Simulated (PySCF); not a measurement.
Species: C₄H₄F₃S (doublet state).
Z-matrix (Å and degrees, GFN2-xTB geometry), rows numbered from 1:
```
C 
S   1  1.8323
C   2  1.6644  1   99.20
C   3  1.3099  2  138.95  1   142.26
C   4  1.5096  3  123.65  2   -13.97
F   5  1.3482  4  112.39  3   -65.03
F   5  1.3434  4  112.81  3    54.71
F   5  1.3394  4  111.99  3   175.21
H   1  1.0850  2  108.90  3    59.68
H   1  1.0851  2  109.29  3   -61.37
H   1  1.0849  2  106.79  3   179.11
H   4  1.0800  3  122.29  2   169.65
```

The hyperfine couplings belong to this conformer and change with its torsions.

The species is `CS/[C]=C\C(F)(F)F` [radical].

Computed, not measured: UKS B3LYP, pcH-1 on C F H S, non-relativistic, mean-field spin-orbit, GIAO in PySCF 2.14.0. Isolated species at its GFN2-xTB geometry (one conformer only). Couplings are sensitive to structure, and on GFN2-xTB geometries they can be far from those on DFT ones. The frame is twisted about the C3–C4 bond at this geometry (dihedral S2–C3–C4–C5 = -14°); couplings at other torsion angles weren't computed. No stability test was run, so a lower SCF solution isn't excluded.

(1) Match the computed a_iso(13C) values +294.2, +85.4, +30.0, +14.8 MHz with the sites C1; C3; C4; C5.

(2) The isotropic 1H couplings, averaged over equivalent nuclei, are +74.6, +4.7 MHz. Assign them to H9/H10/H11; H12.

## Answers

(1) 
| site | a_iso (MHz) | ρ(0) (bohr⁻³) | position | distance from C3 (Å) | spin population | largest \|T\| (MHz) |
| --- | --- | --- | --- | --- | --- | --- |
| C1 | +30.0 | +0.0267 | 2 bonds from C3 | 2.67 | +0.01 | 5.3 |
| C3 | +294.2 | +0.2617 | largest spin population | 0.00 | +0.77 | 118.5 |
| C4 | +14.8 | +0.0131 | 1 bond from C3 | 1.31 | -0.06 | 11.7 |
| C5 | +85.4 | +0.0760 | 2 bonds from C3 | 2.49 | +0.05 | 11.6 |

(2) 
| site | a_iso (MHz) | ρ(0) (bohr⁻³) | position | distance from C3 (Å) | bound to | spin population there | largest \|T\| (MHz) |
| --- | --- | --- | --- | --- | --- | --- | --- |
| H9/H10/H11 | +4.7 | +0.0010 | 3 bonds from C3 | 3.10 | C1 | +0.01 | 5.5 |
| H12 | +74.6 | +0.0167 | 2 bonds from C3 | 2.10 | C4 | -0.06 | 10.6 |

ρ(0) is the spin density at the nucleus and T the dipolar tensor; a_iso includes a spin–orbit part; entries for several nuclei are means. The Mulliken spin populations are largest on C3 (+0.77) and S2 (+0.18).

Means are taken over nuclei equivalent by connectivity, which assumes that they swap fast. The three 19F nuclei of mean +7.8 MHz run from -9.8 to 21.6 MHz in the frozen geometry. The three 1H nuclei of mean +4.7 MHz run from -0.1 to 9.3 MHz in the frozen geometry.

The PySCF run behind this (12 atoms in its input) needed 80 s of wall time on one thread of Intel Xeon Platinum 8259CL, with a peak memory of 0.94 GiB. The host was shared with other jobs.
